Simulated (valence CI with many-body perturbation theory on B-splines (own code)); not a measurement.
# Missing levels of Ra⁴⁷⁺

Calculated by relativistic CI+MBPT: five valence electrons over a frozen Dirac-Fock core [Kr], radial functions for each j: 7 s, 7 p, 8 d, 6 f, 4 g, 1 h, with the one-electron correlation potential Σ1 (screened to all orders), the two-electron term Σ2, the three-electron term Σ3, Breit, model QED; selected single and double excitations, second order for the rest, scaled by the run's own slope (own B-spline code, finite nucleus).

The last digits are not significant, and no measured levels were compared; by estimate large intervals hold to a few tenths of a per cent, small ones and those within an open d or f shell to about a per cent. Excitations out of the core, of the other parity, are not computed and may begin above about 170 eV (a cautious bound); beyond it only levels of the ground parity were kept, without lifetimes.

| Level | E (eV) |
| --- | --- |
| (4d3/2^4 4d5/2) J=5/2 | 0.000 |
| (4d3/2^3 4d5/2^2) J=5/2 [a] | 38.565 |
| (4d3/2^3 4d5/2^2) J=7/2 [a] | 44.319 |
| (4d3/2^3 4d5/2^2) J=3/2 [a] | ? |
| (4d3/2^3 4d5/2^2) J=11/2 | ? |
| (4d3/2^3 4d5/2^2) J=9/2 | 47.889 |
| (4d3/2^3 4d5/2^2) J=5/2 [b] | 49.657 |
| (4d3/2^3 4d5/2^2) J=1/2 | 51.534 |
| (4d3/2^3 4d5/2^2) J=7/2 [b] | 51.693 |
| (4d3/2^3 4d5/2^2) J=3/2 [b] | 60.446 |
| (4d3/2^2 4d5/2^3) J=5/2 [a] | 82.287 |
| (4d3/2^2 4d5/2^3) J=7/2 [a] | ? |
| (4d3/2^2 4d5/2^3) J=11/2 | 87.502 |
| (4d3/2^2 4d5/2^3) J=9/2 [a] | ? |
| (4d3/2^2 4d5/2^3) J=1/2 [a] | 90.095 |
| (4d3/2^2 4d5/2^3) J=13/2 | 90.472 |
| (4d3/2^2 4d5/2^3) J=3/2 [a] | 91.146 |
| (4d3/2^2 4d5/2^3) J=5/2 [b] | ? |
| (4d3/2^2 4d5/2^3) J=9/2 [b] | 94.606 |
| (4d3/2^2 4d5/2^3) J=7/2 [b] | ? |

Levels are named by their leading jj configuration (3d3/2^4 stands for four electrons in 3d with j = 3/2), which in mixed levels can hold well under half, so a name can repeat and another be missing. Letters in brackets count levels of one name in rising energy.

**Question.** The levels stand in rising order. What does the calculation give for the missing energies?

**Answer.** (4d3/2^3 4d5/2^2) J=3/2 [a] 45.126; (4d3/2^3 4d5/2^2) J=11/2 45.541; (4d3/2^2 4d5/2^3) J=7/2 [a] 86.763; (4d3/2^2 4d5/2^3) J=9/2 [a] 88.228; (4d3/2^2 4d5/2^3) J=5/2 [b] 91.551; (4d3/2^2 4d5/2^3) J=7/2 [b] 95.589.

Run time: the calculation behind this took 7.8 min of wall time on one thread of Intel Xeon at 2.3 GHz. The host was shared with other jobs.
